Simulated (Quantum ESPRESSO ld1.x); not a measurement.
Values are calculated unless marked as measured or tabulated.
The lawrencium ion Lr+, 102 electrons, occupied as [Rn] 5f14 7s2. Code: ld1.x of Quantum ESPRESSO 7.5. Model: scalar-relativistic Kohn-Sham, LDA (Slater exchange, Perdew-Wang correlation), spin-polarised, spherical densities, point nucleus.

Unscreened Slater integrals over Kohn-Sham orbitals (hartree). They are taken over the spin-up orbitals.

| integral | value |
|---|---|
| F0(7s,7s) | 0.28650 |
| F0(7s,5f) | 0.36387 |
| G3(7s,5f) | 0.018207 |
| F0(7s,6p) | 0.34985 |
| G1(7s,6p) | 0.039723 |
| F0(7s,6s) | 0.35909 |
| G0(7s,6s) | 0.013655 |
| F0(5f,5f) | 0.92198 |
| F2(5f,5f) | 0.45540 |
| F4(5f,5f) | 0.29742 |
| F6(5f,5f) | 0.21853 |
| F0(5f,6p) | 0.69138 |
| F2(5f,6p) | 0.29053 |
| G2(5f,6p) | 0.17720 |
| G4(5f,6p) | 0.13194 |
| F0(5f,6s) | 0.82270 |
| G3(5f,6s) | 0.24545 |
| F0(6p,6p) | 0.59952 |
| F2(6p,6p) | 0.32657 |
| F0(6p,6s) | 0.66483 |
| G1(6p,6s) | 0.39522 |
| F0(6s,6s) | 0.76884 |

Timing: the calculation behind this took 2 s of wall time on one thread of Intel Xeon at 2.6 GHz. The host was shared, so the time is rough.
